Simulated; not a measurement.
Values are calculated unless marked as measured or tabulated.
Task: Coulomb parameter of the 5f shell of the curium ion Cm+ in the model configuration [Rn] 5f6 7s2 7p1, as a second difference U = [E(n + 0.5) + E(n - 0.5) - 2 E(n)] / (0.5)^2 with all orbitals relaxed. "Bare": the charge of the atom changes with n. "Screened": the 7p shell takes up the change at fixed total charge, which measures U(5f,5f) + U(7p,7p) - 2 U(5f,7p). Level of theory: scalar-relativistic Kohn-Sham, r2SCAN, spin-unpolarised, spherical densities, finite nucleus; meta-GGA in the generalised Kohn-Sham scheme; Fermi nuclear charge, rms radius 5.8153 fm (a radial shooting solver on a logarithmic mesh with Libxc functionals). Estimate both.

Result: U(bare) = 13.388 eV, U(screened by 7p) = 6.016 eV, against the Slater integral F0(5f,5f) = 21.316 eV with frozen orbitals.

Cost: 5 timed runs behind this took 0.15 to 0.17 s of wall time each (median 0.15 s), on one thread (processor not recorded).
